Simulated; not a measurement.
All-electron atom: the iridium ion Ir3+ in [Kr] 4d10 4f14 5s2 5p5.75 5d6.25 (fractional occupations, a model configuration). Calculated with a radial shooting solver on a logarithmic mesh with Libxc functionals: non-relativistic Kohn-Sham, AM05, spin-polarised, spherical densities, point nucleus; open shells are filled with parallel spins first (spin-orbit coupling, left out, can overturn this in heavy ions); relativity is left out, which matters for an element this heavy.

Normalised radial functions P(r) = r R(r), r in bohr:

```
   r/bohr * 4f down, o 5p down, + 5d down (the largest magnitude, 1.42, reaches the edge; | marks zero, & curves that meet)
  0.00154                             &
 0.001764                             &
 0.002037                             &
 0.002353                             &
 0.002717                             &
 0.003138                             &
 0.003595                             &
 0.004152                             &
 0.004795                             &
 0.005538                             &
 0.006345                             &o
 0.007327                             &o
 0.008462                             &o
 0.009773                             &o
  0.01129                             &o
  0.01293                             & o
  0.01493                             & o
  0.01725                             &  o
  0.01992                             &  o
  0.02282                             &   o
  0.02635                             *+  o
  0.03044                             *+   o
  0.03515                             *+   o
  0.04059                             * +  o
  0.04651                             * +  o
  0.05371                             |* +o
  0.06203                             |* &
  0.07164                             | & +
  0.08207                             o *  +
  0.09478                          o  |   *+
   0.1095                        o    |    *+
   0.1264                      o      |    + *
    0.146                      o      |   +     *
   0.1673                      o      |  +        *
   0.1932                         o   |+              *
   0.2231                           +o|                  *
   0.2577                        +    |   o                 *
   0.2952                      +      |       o                *
   0.3409                     +       |          o              *
   0.3937                     +       |          o               *
   0.4547                       +     |       o                 *
   0.5251                          +  |  o                    *
   0.6016                         o   |+                    *
   0.6948                  o          |     +           *
   0.8024             o               |         +   *
   0.9267         o                   |          *  +
    1.062        o                    |       *       +
    1.226          o                  |    *           +
    1.416             o               |  *             +
    1.635                 o           | *            +
    1.889                     o       |*           +
    2.164                        o    *         +
    2.499                          o  *      +
    2.886                            o*    +
    3.333                            o*  +
    3.818                             & +
     4.41                             &+
    5.093                             &
```

4f down: eigenvalue -105.32 eV, 0 radial nodes, <r> = 0.520 bohr, 90 % of the charge inside 0.837 bohr. 5p down: eigenvalue -80.154 eV, 3 radial nodes at r = 0.0804, 0.228, 0.559 bohr, <r> = 1.16 bohr, 90 % of the charge inside 1.69 bohr. 5d down: eigenvalue -36.469 eV, 2 radial nodes at r = 0.202, 0.587 bohr, <r> = 1.52 bohr, 90 % of the charge inside 2.31 bohr.

The calculation behind this took 0.33 s of wall time on one thread of Arm Neoverse N1. The host was shared with other jobs.
